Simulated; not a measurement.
A first, cheap relaxation of `C[B-](C)([NH3+])O`.

```yaml
crystal:
  periodic: [false, false, false]
  atoms:
    - {symbol: C, position_ang: [-1.399900, 0.112100, 0.414800]}
    - {symbol: B, position_ang: [0.021400, 0.130500, -0.255600]}
    - {symbol: C, position_ang: [1.102500, 0.415000, 0.868800]}
    - {symbol: N, position_ang: [0.354900, -1.235500, -0.897800]}
    - {symbol: O, position_ang: [0.119200, 1.164300, -1.323200]}
    - {symbol: H, position_ang: [-1.631900, 1.149500, 0.896800]}
    - {symbol: H, position_ang: [-1.516300, -0.649900, 1.161300]}
    - {symbol: H, position_ang: [-2.176300, 0.023200, -0.392300]}
    - {symbol: H, position_ang: [0.945400, 1.406100, 1.417900]}
    - {symbol: H, position_ang: [2.148000, 0.440300, 0.447400]}
    - {symbol: H, position_ang: [1.097500, -0.388600, 1.670600]}
    - {symbol: H, position_ang: [0.240400, -1.990600, -0.153900]}
    - {symbol: H, position_ang: [1.182500, -1.238100, -1.344300]}
    - {symbol: H, position_ang: [-0.456900, -1.418100, -1.619700]}
    - {symbol: H, position_ang: [-0.052400, 2.029000, -0.861400]}
basis:
  gaussian: {orbitals: def2-SVP}
hamiltonian: {xc: pbe, dispersion: d4}
relax: {f_tol: 0.03, max_steps: 200}
```

```sh
$ dft run in.yaml --threads 4 --pin off --events-out ev --progress --plain --max-ram 10444MiB
```

Output, abridged:

```
Functional definition: PBE
mean field -6438.45761694 eV, -236.6089532793 hartree, gradient 1.2e-5 eV, S^2 0.000000; 0 other end points of the search recorded, 0 dependent functions left out
relax step   1: F+E_penalty+E_count = -6438.73632088 eV  Δ(F+E_penalty+E_count) = +0.000e0 eV  max|allowed force component| = 6.796e0 eV/Å  Δτ_max = 0.0000 Å  (30 SCF iters, accepted)
mean field -6439.19322338 eV, -236.6359863174 hartree, gradient 7.0e-6 eV, S^2 0.000000; 0 other end points of the search recorded, 0 dependent functions left out
relax step   2: F+E_penalty+E_count = -6439.46654571 eV  Δ(F+E_penalty+E_count) = -7.302e-1 eV  max|allowed force component| = 1.706e0 eV/Å  Δτ_max = 0.1963 Å  (29 SCF iters, accepted)
mean field -6439.29617159 eV, -236.6397695943 hartree, gradient 9.8e-6 eV, S^2 0.000000; 0 other end points of the search recorded, 0 dependent functions left out
relax step   3: F+E_penalty+E_count = -6439.56743822 eV  Δ(F+E_penalty+E_count) = -1.009e-1 eV  max|allowed force component| = 7.266e-1 eV/Å  Δτ_max = 0.0816 Å  (30 SCF iters, accepted)
mean field -6439.30372976 eV, -236.6400473519 hartree, gradient 1.3e-5 eV, S^2 0.000000; 0 other end points of the search recorded, 0 dependent functions left out
relax step   4: F+E_penalty+E_count = -6439.57506792 eV  Δ(F+E_penalty+E_count) = -7.630e-3 eV  max|allowed force component| = 4.237e-1 eV/Å  Δτ_max = 0.0726 Å  (29 SCF iters, accepted)
mean field -6439.32166230 eV, -236.6407063604 hartree, gradient 1.1e-5 eV, S^2 0.000000; 0 other end points of the search recorded, 0 dependent functions left out
relax step   5: F+E_penalty+E_count = -6439.59266380 eV  Δ(F+E_penalty+E_count) = -1.760e-2 eV  max|allowed force component| = 4.856e-2 eV/Å  Δτ_max = 0.0333 Å  (30 SCF iters, accepted)
mean field -6439.32188328 eV, -236.6407144813 hartree, gradient 1.1e-5 eV, S^2 0.000000; 0 other end points of the search recorded, 0 dependent functions left out
relax step   6: F+E_penalty+E_count = -6439.59291479 eV  Δ(F+E_penalty+E_count) = -2.510e-4 eV  max|allowed force component| = 1.028e-2 eV/Å  Δτ_max = 0.0078 Å  (29 SCF iters, accepted)
mean field -6439.32188328 eV, -236.6407144813 hartree, gradient 1.2e-5 eV, S^2 0.000000; 1 other end points of the search recorded, 0 dependent functions left out
Total energy: -6439.59294974 eV, -236.6506759901 hartree
Atom 0 at    -1.500204     0.128008     0.441443 Å, force    -0.000911     0.001677    -0.000538 eV/Å
Atom 1 at     0.002493     0.243932    -0.174534 Å, force     0.000338     0.000175     0.000694 eV/Å
Atom 2 at     1.180911     0.412155     0.936066 Å, force    -0.001382     0.004036    -0.001614 eV/Å
Atom 3 at     0.292591    -1.219175    -0.921442 Å, force     0.000126     0.002390    -0.000700 eV/Å
Atom 4 at     0.129069     1.103201    -1.357018 Å, force     0.000650    -0.010280     0.000991 eV/Å
Atom 5 at    -1.790104     1.087630     0.923156 Å, force    -0.000057     0.000025    -0.000188 eV/Å
Atom 6 at    -1.610812    -0.648839     1.231602 Å, force    -0.001456    -0.001184     0.001607 eV/Å
Atom 7 at    -2.272399    -0.070107    -0.336587 Å, force     0.000309     0.000012    -0.001053 eV/Å
Atom 8 at     1.086465     1.395349     1.447676 Å, force     0.000369    -0.001212     0.000387 eV/Å
Atom 9 at     2.201928     0.394399     0.490769 Å, force     0.000297     0.000469     0.000319 eV/Å
Atom 10 at     1.153872    -0.349941     1.747429 Å, force     0.001725    -0.001647    -0.000181 eV/Å
Atom 11 at     0.244443    -2.017644    -0.275968 Å, force     0.000368    -0.001686    -0.000046 eV/Å
Atom 12 at     1.226191    -1.192203    -1.356986 Å, force    -0.000689     0.001123    -0.000231 eV/Å
Atom 13 at    -0.401790    -1.350066    -1.671654 Å, force    -0.000415    -0.001167    -0.000266 eV/Å
Atom 14 at     0.035445     2.032501    -1.094552 Å, force     0.000728     0.007269     0.000820 eV/Å
Dipole moment:     0.138473    -0.696548    -0.270196 e Å
```

It took 9 s on 4 threads of an Arm Neoverse V2 on a shared host, with 0.16 GiB of host memory at the peak.
